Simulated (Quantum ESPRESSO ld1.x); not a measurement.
The run below uses ld1.x (Quantum ESPRESSO 7.5).

```
 &input
    atom='Np',
    iswitch=1,
    rel=2,
    dft='PZ',
    config='[He] 2s2 2p5',
    rel_dist='average',
    verbosity='high',
    lsmall=.true.,
    prefix='ld1',
    max_out_wfc=37,
    file_charge='ld1.rho',
 /
```

Command: `OMP_NUM_THREADS=1 ld1.x < ld1.in > ld1.out`

It prints, in part:

```
     Program LD1 v.7.5 starts

     --------------------------- All-electron run ----------------------------

     dirac relativistic calculation

     atomic number is 93.00
     dft =PZ   lsd =0 sic =0 latt =0  beta=0.20 tr2=1.0E-14
     Exchange-correlation= PZ
                           (   1   1   0   0   0   0   0)
     mesh =2143 r(mesh) =  99.82319 a.u. xmin = -8.00 dx = 0.00800
     1 Ry =  13.60569312 eV, c = 137.03599908

     n l j   nl                  e(Ry)          e(Ha)          e(eV)
     Spin orbit split results
     1 0 0.5 1S 1( 2.00)   -9428.628386745   -4714.314193373-128283.0244008
     2 0 0.5 2S 1( 2.00)   -2276.304474462   -1138.152237231 -30970.7001340
     2 1 0.5 2P 1( 1.67)   -2232.472458676   -1116.236229338 -30374.3351783
     2 1 1.5 2P 1( 3.33)   -1922.146865743    -961.073432871 -26152.1403926
     Averaged results
     1 0     1S 1( 2.00)   -9428.628386745   -4714.314193373-128283.0244008
     2 0     2S 1( 2.00)   -2276.304474462   -1138.152237231 -30970.7001340
     2 1     2P 1( 5.00)   -2025.588730054   -1012.794365027 -27559.5386545

     final scf error:  7.2E-17 reached in  12 iterations

     Etot =  -35280.052889 Ry,  -17640.026445 Ha, -480009.572973 eV

     Ekin =   46561.015702 Ry,   23280.507851 Ha,  633494.891131 eV
     Encl =  -83370.032850 Ry,  -41685.016425 Ha,-1134307.082611 eV
     Eh   =    1847.764915 Ry,     923.882458 Ha,   25140.122402 eV
     Exc  =    -318.800656 Ry,    -159.400328 Ha,   -4337.503895 eV

     normalization and overlap integrals

     s(1S/1S) =  1.000000  <r> =   0.0134  <r2> =    0.0003  r(max) =   0.0079
     LC norm =  0.86891152 + SC norm =  0.13108848 =  1.00000000
     s(2S/2S) =  1.000000  <r> =   0.0546  <r2> =    0.0036  r(max) =   0.0472
     LC norm =  0.96806486 + SC norm =  0.03193514 =  1.00000000
     s(2P/2P) =  1.000000  <r> =   0.0440  <r2> =    0.0025  r(max) =   0.0340
     LC norm =  0.96813151 + SC norm =  0.03186849 =  1.00000000
     s(2P/2P) =  1.000000  <r> =   0.0539  <r2> =    0.0035  r(max) =   0.0422
     LC norm =  0.97285406 + SC norm =  0.02714594 =  1.00000000

     LC charge =  8.53035212 + SC charge =  0.46964788 =  9.00000000

     ------------------------ End of All-electron run ------------------------
```

Run on one thread of a shared host, so times are rough (Intel(R) Xeon(R) Processor @ 2.60GHz): 0.43 s of CPU time, 0.67 s wall, 12 iterations on 2143 mesh points.
